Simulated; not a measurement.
Values are calculated unless marked as measured or tabulated.
Numerical settings for neutral francium, [Rn] 7s1. Level of theory: scalar-relativistic Kohn-Sham, PBEsol, spin-polarised, spherical densities, point nucleus; open shells are filled with parallel spins first (spin-orbit coupling, left out, can overturn this in heavy ions) (a radial shooting solver on a logarithmic mesh with Libxc functionals). The defaults (mesh step 0.008 in ln r, mesh end at 40 bohr or more with all orbitals vanishing there, Anderson mixing 0.5 over 9 steps, residual threshold near 1e-9 with the energy settled to 1e-9 hartree or 1e-11 of itself, here a cap of 53 iterations) give E = -24252.426 hartree and 7s at -2.386 eV in 14 iterations. Run on one thread of a shared host, so times are rough (Arm Neoverse N1): 0.44 s of CPU time, 0.44 s wall, 14 iterations on 2728 mesh points. Changes against that run (0 stands for a change within the tolerance of the run):

| setting | iterations | converged | E (mhartree) | e(7s) (meV) | CPU (s) |
|---|---|---|---|---|---|
| mesh step in ln r 0.05 | 14 | yes | +0.397 | +0.00571 | 0.1 |
| mesh step in ln r 0.2 | 4 | no | diverged | - | 0.02 |
| mesh step in ln r 0.003 | 14 | yes | 0 | 0 | 1.1 |
| mesh end (bohr) 2 | 13 | level above zero | +3.13e+04 | +2.86e+05 | 0.34 |
| mesh end (bohr) 400 | 14 | yes | 0 | 0 | 0.44 |
| residual threshold 1e-13 | 27 | yes | 0 | 0 | 0.61 |
| residual threshold 1e-05 | 11 | yes | 0 | +0.0349 | 0.38 |
| mixing 1 | 13 | yes | 0 | 0 | 0.41 |
| linear mixing, mixing 0.05 | 53 | no | -65.7 | -135 | 1.5 |
| linear mixing, mixing 0.2 | 53 | no | -0.00377 | +0.0264 | 1.3 |
| mixing history 3 | 16 | yes | 0 | 0 | 0.47 |
| iteration cap 5 | 5 | no | +0.832 | +35.1 | 0.19 |

Settled on a wrong energy, with an occupied level pushed above zero by the early mesh end: mesh end (bohr) 2 (+31.3 hartree). Apart from these: no run marked as converged misses the energy by more than 1 mhartree. A mesh that ends early acts as a hard wall.
